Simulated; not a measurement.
The numbers below are computed, except where a source is named.
Valence configurations of Md III (all share [Rn]). Level of theory: scalar-relativistic Kohn-Sham, PBEsol, spin-polarised, spherical densities, finite nucleus; open shells are filled with parallel spins first (spin-orbit coupling, left out, can overturn this in heavy ions); Fermi nuclear charge, rms radius 5.89 fm (estimated from 0.836 A^(1/3) + 0.57 fm) (a radial shooting solver on a logarithmic mesh with Libxc functionals). Energies are relative to 5f13; eigenvalues in eV for spin up.

\begin{tabular}{lrrrrrr}
valence & E (eV) & moment (Bohr magnetons) & e(5f) & e(6d) & e(7p) & e(7s) \\ \hline
5f13 & 0.000 & 1 & -20.634 & - & - & - \\
5f12 7s1 & 6.034 & 3 & -27.337 & - & - & -18.270 \\
5f12 7p1 & 12.492 & 3 & -29.058 & - & -12.774 & - \\
5f11 7s2 & 17.079 & 3 & -34.494 & - & - & -19.714 \\
5f11 6d1 7s1 & 17.410 & 5 & -32.628 & -17.921 & - & -19.454 \\
5f12.5 6d0.5 & 3.850 & 2 & -23.161 & -14.012 & - & - \\
5f10 6d1 7s2 & 32.523 & 5 & -39.988 & -20.484 & - & -20.807 \\
5f10 6d2 7p1 & 39.038 & 7 & -39.639 & -20.835 & -13.830 & - \\
5f12 6d1 & 8.285 & 3 & -25.706 & -14.979 & - & - \\
5f11.5 7s1.5 & 11.039 & 3 & -30.871 & - & - & -19.016 \\
\end{tabular}

NIST lists [Rn] 5f13 as the ground configuration; this level of theory agrees among the configurations tried. The energies are those of spherical high-spin densities, not of single terms.

Cost: 10 timed runs behind this took 0.37 to 0.4 s of wall time each (median 0.39 s), on one thread (processor not recorded).
